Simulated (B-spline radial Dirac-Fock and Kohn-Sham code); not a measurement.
X-ray scattering factor of Ac⁴⁰⁺

System: actinium as Ac⁴⁰⁺, configuration [Kr] 4d10 4f3.

Method: relativistic Hartree-Fock (Dirac-Fock) wave functions, averaged over the configuration. Computed with an atomic code on a B-spline grid. f₀ is the Fourier transform of the spherical electron density, S the Waller-Hartree incoherent function, and s = sin θ/λ. The electron scattering factor follows from the Mott-Bethe formula f_e = 0.023934 Å⁻¹·(Z − f₀)/s².

```
s (Å⁻¹)      f₀       S  f_e (Å)
      0  49.000   0.000        –
   0.05  48.941   0.045  383.506
    0.1  48.766   0.181   96.297
   0.15  48.475   0.405   43.108
    0.2  48.073   0.713   24.489
   0.25  47.563   1.100   15.868
    0.3  46.952   1.560   11.182
   0.35  46.245   2.087    8.354
    0.4  45.449   2.673    6.515
   0.45  44.574   3.310    5.251
    0.5  43.627   3.989    4.344
    0.6  41.555   5.444    3.154
    0.7  39.310   6.978    2.427
    0.8  36.967   8.540    1.946
    0.9  34.597  10.092    1.607
      1  32.264  11.607    1.358
    1.1  30.022  13.071    1.167
    1.2  27.910  14.477    1.015
    1.4  24.188  17.114    0.791
    1.6  21.196  19.541    0.634
    1.8  18.889  21.778    0.518
      2  17.141  23.833    0.430
    2.5  14.220  28.156    0.286
      3  12.050  31.422    0.205
    3.5  10.053  33.919    0.154
      4   8.309  35.912    0.121
      5   5.997  38.957    0.079
      6   4.899  41.182    0.056
```

f₀ starts at the number of electrons, 49, and has fallen to half at s ≈ 1.38 Å⁻¹. The sum of ⟨r²⟩ over the electrons is 3.191 bohr². For an ion f_e diverges as s goes to zero, because of the net charge.
